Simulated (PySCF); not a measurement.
CH7GeNS.
Geometry (PBE0-D3(BJ)/def2-SVP, Å), atoms numbered from 1 in this order:
```xyz
11
CH7GeNS angstrom
N     -0.9280    1.0972    0.0991
C     -0.8031   -0.2971   -0.2825
Ge     0.9943   -0.9545    0.2115
S      2.3151    0.7136   -0.4157
H     -1.7280    1.5416   -0.3456
H     -1.0479    1.1999    1.1045
H     -1.5817   -0.9741    0.1214
H     -0.8503   -0.3711   -1.3805
H      1.3516   -2.2540   -0.5335
H      1.0776   -1.2027    1.7356
H      1.2049    1.5085   -0.3376
```

Method used: TDDFT CAM-B3LYP/def2-SVPD, vertical, gas phase, core orbitals frozen in the response (PySCF 2.14.0, density-fitted response routines). Relativistic effects, spin–orbit coupling among them, are left out although an element past zinc is present.

Task: Predict the UV-vis stick spectrum at this level.

Result: 

```csv
state,E (eV),λ (nm),f,"main configurations (H = HOMO, L = LUMO)"
S1,5.69,217.9,0.022,"H→L (53%), H→L+1 (27%)"
S2,6.18,200.6,0.016,"H→L+1 (39%), H-1→L+1 (24%), H→L+2 (13%)"
S3,6.28,197.4,0.0032,"H→L+2 (43%), H-1→L+1 (30%)"
S4,6.60,187.7,0.012,"H-1→L+1 (26%), H→L (25%), H→L+1 (20%)"
S5,6.84,181.2,0.0037,H-1→L (81%)
S6,7.30,169.9,0.0067,"H→L+2 (26%), H→L+6 (19%), H→L+3 (18%)"
S7,7.49,165.6,0.063,"H-1→L+2 (37%), H→L+3 (20%), H→L+4 (16%)"
S8,7.52,164.9,0.012,"H→L+5 (27%), H→L+4 (20%), H→L+3 (15%)"
S9,7.61,162.9,0.156,"H→L+4 (29%), H-1→L+2 (28%), H→L+3 (20%)"
S10,7.75,159.9,0.042,"H-1→L+3 (30%), H-2→L+1 (22%), H-1→L+5 (11%)"
```

Triplets (Tamm–Dancoff): T1 5.26 eV, H→L (52%), H→L+1 (27%); T2 5.87 eV, H→L+2 (34%), H→L+1 (25%), H→L+8 (10%); T3 5.98 eV, H-1→L+1 (52%), H→L+2 (15%); T4 6.40 eV, H→L+1 (28%), H→L (24%), H-1→L+1 (14%).

The lowest singlet lies at 5.69 eV (218 nm, ultraviolet) and is weak; its leading configuration is HOMO→LUMO (53%). The strongest level in the table is S9 at 7.61 eV (163 nm, f = 0.156). Löwdin shares by element: HOMO sulfur 72%, germanium 10%, hydrogen 6% or more; LUMO germanium 35%, hydrogen 23% or more, sulfur 17% (atoms not listed hold the other 26%). Weighted by f, the mean energy of these states is 7.34 eV. The oscillator strengths of these states sum to 0.337; summed over the whole spectrum of an exact calculation they would give the number of electrons, 68 (Thomas–Reiche–Kuhn). Of the 10 states listed, 7 reach f = 0.01 and none stays under 0.0005. All these states lie below the vertical ionisation energy of 9.04 eV (ΔSCF). The window holds the lowest 10 singlets.

On Arm Neoverse V2, one thread, no GPU, on a shared host, this took 78 s of wall time.

One conformer stands for the species.
